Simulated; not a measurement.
Q: All-electron calculation, non-relativistic Kohn-Sham, exchange-only LDA, spin-polarised, spherical densities, point nucleus; open shells are filled with parallel spins first (spin-orbit coupling, left out, can overturn this in heavy ions). Program: a radial shooting solver on a logarithmic mesh with Libxc functionals. Response by self-consistent Sternheimer equations with the Hartree and adiabatic exchange-only LDA kernel. For heavy and open-shell atoms this level of theory can miss by tens of per cent. Estimate the static dipole polarisabilities of Rh ([Kr] 4d8 5s1) and In ([Kr] 4d10 5s2 5p1) and the C6 coefficients of the three pairs.

A: alpha = 66.25 and 92.55 bohr^3; C6 = 595.0 (Rh-Rh), 762.3 (Rh-In), 983.3 (In-In) hartree bohr^6.

Of two timed runs behind this, the shorter took 1.4 s of wall time and the longer 5.2 s, on one thread (processor not recorded).
